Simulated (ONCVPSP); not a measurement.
PBE ONCV dataset for Cl (Z = 17), scalar-relativistic all-electron reference.

```
Element                 : Cl
Generator               : ONCVPSP 4.0.1
Type                    : optimised norm-conserving Vanderbilt (ONCV)
Functional              : PBE
Relativity              : scalar-relativistic
Frozen core             : [Ne]
Valence charge          : 7
Reference configuration : 3s2 3p5
Partial waves           : 3s: rc 1.45 bohr, ncon 3, nbas 8, qcut 5.6 1/bohr, 3 projectors, debl 3.9 Ha; 3p: rc 1.60 bohr, ncon 4, nbas 8, qcut 6 1/bohr, 3 projectors, debl 0.9 Ha; d scattering state at 0.28 Ha: rc 1.50 bohr, ncon 5, nbas 9, qcut 6.9 1/bohr, 3 projectors, debl 1.8 Ha
Local potential         : polynomial inside 0.90 bohr (lpopt 5, dvloc0 6 Ha)
Core correction         : Teter function fitted to the true core (icmod 2), fcfact 0.75
```

All-electron outer shells of the reference configuration (PBE, scalar-relativistic, ld1.x):

```
shell  level (eV)  outermost node (bohr)  outermost maximum (bohr)
   2s     -252.70                   0.12                      0.36
   2p     -191.63                      –                      0.30
   3s      -20.69                   0.55                      1.29
   3p       -8.59                   0.53                      1.43
```

Q: Estimate the cutoffs (Ha) at which the residual kinetic energy of the hardest occupied pseudo-wave falls to 1 and 0.1 mHa per electron.

A: 13 Ha and 26 Ha. The cutoffs count occupied waves only; projector 2 of the d channel, the hardest unoccupied one, needs 41 Ha at the loose tolerance.

Q: Does the potential have ghost states?

A: Ghosts flagged at negative energy: d at -151.3 eV; GHOST(+) flagged for s at 339.1 eV. A true bound ghost makes a file unfit for plane-wave use.

Q: Which valence shell sets the plane-wave cutoff?

A: 3s: 13 Ha for 1 mHa per electron, against 7 Ha for 3p.

Q: Tests: 3s2 3p4; 3s2 3p3; 3s2 3p2; 3s1 3p5. Which has the largest error in its energy relative to the reference configuration, and how large is it?

A: 3s2 3p2, with +51 meV (all-electron minus pseudo) on +77.63 eV.

Timing: the ONCVPSP run behind this took 3.4 s (wall time) on one thread (processor not recorded).
